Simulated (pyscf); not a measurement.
## Substitution at C: `[Br-]` + `[CH3][I]` → `[CH3][Br]` + `[I-]`

Gas phase, singlet surface, charge -1. Bonds broken: C2–I3. Bonds formed: Br1–C2. Single points on ωB97X-D3(BJ)/def2-SVPD structures (PySCF, gas phase).

Transition state (Å):

```xyz
6

Br     0.3564     1.6481     1.5449
C     -0.9220     0.2863    -0.1152
I     -2.2658    -1.1462    -1.8609
H     -1.7907     0.9034     0.0726
H     -0.7411    -0.5915     0.4910
H     -0.2084     0.5745    -0.8757
```

One imaginary mode, 412i cm⁻¹; descent along it reached the two sides named, in the forms told below.

```
bond    change  reactant side (Å)  saddle  product side
------  ------  -----------------  ------  ------------
C2–I3   breaks              2.166     2.6           3.6
Br1–C2   forms                3.3   2.499         1.960
```

Electronic energies relative to the separated reactants (kcal/mol):

| level | barrier | reaction energy | reverse barrier |
|---|---|---|---|
| ωB97X-D3(BJ)/def2-TZVPD | 0.4 | -5.4 | 5.8 |
| PBE/def2-TZVPD | -8.0 | -5.9 | -2.2 |
| r²SCAN/def2-TZVPD | -7.9 | -6.4 | -1.5 |
| B3LYP-D3(BJ)/def2-TZVPD | -6.5 | -5.4 | -1.0 |
| PBE0-D3(BJ)/def2-TZVPD | -5.3 | -6.5 | 1.3 |
| M06-2X/def2-TZVPD | -3.1 | -7.0 | 3.9 |
| ωB97M-D3(BJ)/def2-TZVPD | -0.5 | -6.2 | 5.7 |
| HF/def2-TZVPD | 3.0 | -8.7 | 11.6 |

With ωB97M-D3(BJ)/def2-TZVPD energies and thermal terms (ideal gas, 1 atm, RRHO with modes under 100 cm⁻¹ raised to 100, one conformer, R ln 2 for rigid chiral ones), in kcal/mol:

```csv
T (K),ΔH‡,ΔG‡,ΔH,ΔG
298,-1.0,6.2,-5.9,-5.7
600,-1.0,13.5,-6.0,-5.5
900,-1.2,20.7,-6.1,-5.3
1200,-1.4,28.1,-6.1,-5.1
```

On the reactant side the descent ends in a bound adduct, 9.6 kcal/mol under the separated species and 10.0 kcal/mol under the saddle at ωB97X-D3(BJ)/def2-TZVPD. On the product side the descent ends in a bound adduct, 8.6 kcal/mol under the separated species and 14.4 kcal/mol under the saddle at ωB97X-D3(BJ)/def2-TZVPD. At PBE, r²SCAN, B3LYP-D3(BJ), PBE0-D3(BJ), M06-2X, ωB97M-D3(BJ) the saddle lies under the separated reactants, which points to a path from their complex (located at ωB97X-D3(BJ) alone). At PBE, r²SCAN, B3LYP-D3(BJ) the saddle lies under the separated products, which points to a path from their complex (located at ωB97X-D3(BJ) alone). One saddle was located; it need not be the lowest between these sides. The angle at the attacked C is 180°. Elements up to Kr have no core potential and no relativistic terms here. Elements past Kr carry the def2 core potentials, without spin-orbit coupling.
